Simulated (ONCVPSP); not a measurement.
# europium: ONCV pseudisation with PBE, scalar-relativistic reference atom.

| Quantity | Value |
| --- | --- |
| Element | Eu (Z = 63) |
| Generator | ONCVPSP 4.0.1 |
| Type | optimised norm-conserving Vanderbilt (ONCV) |
| Functional | PBE |
| Relativity | scalar-relativistic |
| Frozen core | [Xe] |
| Valence charge | 9 |
| Reference configuration | 4f7 6s1.5 (charge +0.5) |
| Partial waves | 6s: rc 3.55 bohr, ncon 4, nbas 8, qcut 2.2 1/bohr, 3 projectors, debl 3.5 Ha; p scattering state at 0.11 Ha: rc 3.15 bohr, ncon 4, nbas 7, qcut 2.6 1/bohr, 1 projector; d scattering state at 0.02 Ha: rc 3.00 bohr, ncon 4, nbas 7, qcut 3.4 1/bohr, 1 projector; 4f: rc 1.00 bohr, ncon 3, nbas 7, qcut 19.9 1/bohr, 2 projectors, debl 0.4 Ha |
| Local potential | polynomial inside 0.75 bohr (lpopt 5, dvloc0 0 Ha) |
| Core correction | Teter function fitted to the true core (icmod 2), fcfact 0.55 |

All-electron outer shells of the reference configuration (PBE, scalar-relativistic, ld1.x):

| shell | level (eV) | outermost node (bohr) | outermost maximum (bohr) |
| --- | --- | --- | --- |
| 6s | -5.99 | 1.66 | 3.51 |
| 4f | -5.66 | – | 0.60 |

Task: Does the generator finish with these settings?

Result: No. ONCVPSP 4.0.1 stopped with "ERROR pspot: first pseudo wave function has node, program will stop": the optimised pseudo-wave of the first projector has a node, so the radial equation cannot be inverted for a potential. It happened in the s channel.

The ONCVPSP run behind this lasted 0.78 s of wall time on one thread (processor not recorded).
